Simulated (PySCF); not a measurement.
Several species in one continuum solvent.

Computed with PySCF at PBE0/pcSseg-1, non-relativistic, each on one gas-phase PBE0-D3(BJ)/def2-SVP geometry that isn't relaxed in the solvent. The solvent is an IEF-PCM continuum (Bondi radii, 1.10 Å for H, scaled by 1.2). Only the electrostatic response of the medium enters.

Question: Order them by E(solvent) − E(gas) in methanol (ε = 32.61), most negative first (kcal/mol).
A. `[CH3:1][O:2][C:3]([CH3:4])([CH3:5])[CH2:6][CH:7]([F:8])[F:9]` with C1–O2–C3–C4 56°, O2–C3–C6–C7 -56°, C3–C6–C7–F8 -73°
B. `[CH3:1][CH2:2][O:3][C@H:4]([CH2:5][CH3:6])[CH:7]([F:8])[F:9]` with C1–C2–O3–C4 179°, C2–O3–C4–C5 -145°, O3–C4–C5–C6 62°, O3–C4–C7–F8 -64°
C. `[CH3:1][C@H:2]([CH2:3][F:4])[O:5][C:6]([CH3:7])([CH3:8])[F:9]` with C1–C2–C3–F4 59°, C1–C2–O5–C6 -127°, C2–O5–C6–C7 65°

Answer: C (-4.7), A (-4.4), B (-3.8).

```
             SMILES  charge  ΔE (kcal/mol)  polarisation term (kcal/mol)  HOMO shift (eV)  dipole gas (D)  dipole solvent (D)  atoms
C[C@H](CF)OC(C)(C)F       0           -4.7                          -5.1            +0.05            2.44                2.95     21
    COC(C)(C)CC(F)F       0           -4.4                          -4.9            +0.18            3.11                3.73     21
  CCO[C@H](CC)C(F)F       0           -3.8                          -4.2            +0.08            1.44                1.60     21
```

The polarisation term is half the interaction of the solute with the induced surface charges.

Time and hardware: 6 timed runs behind this (PBE0/pcSseg-1 NMR shielding; inputs of 21 atoms) needed 42 to 83 s of wall time each (median 71 s), on one thread of Arm Neoverse N1 or Arm Neoverse V1. The hosts were shared, so the times are rough.
